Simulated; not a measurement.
`C=C[O][AlH2]`. Charge 0, multiplicity 1.

```xyz
9

C     1.1434    1.4534   -0.5836
C     0.4249    0.6113    0.1464
O    -0.2610   -0.4209   -0.3756
Al   -1.2421   -1.6477    0.2742
H     1.6721    2.2643   -0.1022
H     1.2137    1.3476   -1.6592
H     0.3585    0.7237    1.2297
H    -1.8452   -2.6594   -0.7693
H    -1.4642   -1.6723    1.8396
```

(1) List the harmonic frequencies (cm⁻¹, unscaled) at PBE0-D4/def2-TZVP. (Best estimate.)

(2) Is this a minimum?

(3) Give the ideal-gas thermochemistry at 298.15 K and 1 bar (rigid rotor, harmonic oscillator; point group Cs, symmetry number 1).

(4) And at 400, 500, 600, 800 and 1000 K?

Results:

(1) The program gave: 73, 122, 194, 437, 547, 608, 717, 741, 779, 873, 990, 1046, 1248, 1352, 1428, 1715, 1944, 1979, 3117, 3179, 3276.

(2) Yes, all 21 modes are real.

(3) Zero-point energy 157.7 kJ/mol; H(298) − E = 175.8 kJ/mol; entropy 316.3 J/(mol·K), of which translation 162.2, rotation 102.4, vibration 51.7; G(298) − E = 81.5 kJ/mol. Modes under 100 cm⁻¹ are hindered rotations or soft bends, so the harmonic entropy is rough.

(4) 
```
T (K)  H − E (kJ/mol)  S (J/mol/K)  G − E (kJ/mol)
  400           185.8        344.9            47.8
  500           197.2        370.3            12.0
  600           209.9        393.4           -26.2
  800           238.4        434.3          -109.0
 1000           269.9        469.4          -199.5
```

Wall times of runs on this molecule (9 atoms): PBE0-D4/def2-TZVP relaxation, 37 s; PBE0-D4/def2-TZVP vibrational analysis, 2.1 min. They ran on 2 threads of Arm Neoverse V1. The hosts were shared, so the times are rough. The program was a development build.
